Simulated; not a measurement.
Values are calculated unless marked as measured or tabulated.
The astatine ion At4+, configuration [Hg] 6p1. Code: a radial shooting solver on a logarithmic mesh with Libxc functionals. Model: Dirac Kohn-Sham, RPBE, spin-unpolarised, spherical densities, finite nucleus; open shells fill j = l - 1/2 first; Fermi nuclear charge, rms radius 5.5391 fm.

Normalised radial functions P(r) = r R(r) (large component), r in bohr:

```
   r/bohr * 6p3/2 (the largest magnitude, 0.796, reaches the edge; | marks zero)
  0.00275                             *
 0.003201                             *
 0.003726                             *
 0.004338                             *
 0.005091                             |*
 0.005926                             |*
 0.006899                             |*
 0.008032                             |*
  0.00935                             |*
  0.01097                             | *
  0.01277                             | *
  0.01487                             |  *
  0.01731                             |  *
  0.02015                             |  *
  0.02365                             |   *
  0.02753                             |   *
  0.03205                             |    *
  0.03732                             |    *
  0.04344                             |   *
  0.05098                             |  *
  0.05935                             | *
  0.06909                             *
  0.08043                           * |
  0.09364                         *   |
    0.109                       *     |
   0.1279                       *     |
   0.1489                        *    |
   0.1734                          *  |
   0.2018                             |*
    0.235                             |    *
   0.2757                             |       *
    0.321                             |        *
   0.3737                             |      *
    0.435                             | *
   0.5065                         *   |
   0.5943                  *          |
   0.6919               *             |
   0.8055                *            |
   0.9377                     *       |
    1.092                             *
    1.281                             |         *
    1.491                             |                  *
    1.736                             |                        *
    2.021                             |                          *
    2.353                             |                        *
    2.739                             |                    *
    3.215                             |              *
    3.742                             |        *
    4.357                             |    *
    5.072                             | *
    5.904                             |*
    6.929                             *
    8.066                             *
     9.39                             *
```

6p3/2 (empty): eigenvalue -40.362 eV, 4 radial nodes at r = 0.0687, 0.194, 0.456, 1.09 bohr, <r> = 2.24 bohr, 90 % of the charge inside 3.20 bohr.

Run time: the calculation behind this took 0.22 s on one thread of Intel Xeon Platinum 8488C. The host was shared with other jobs.
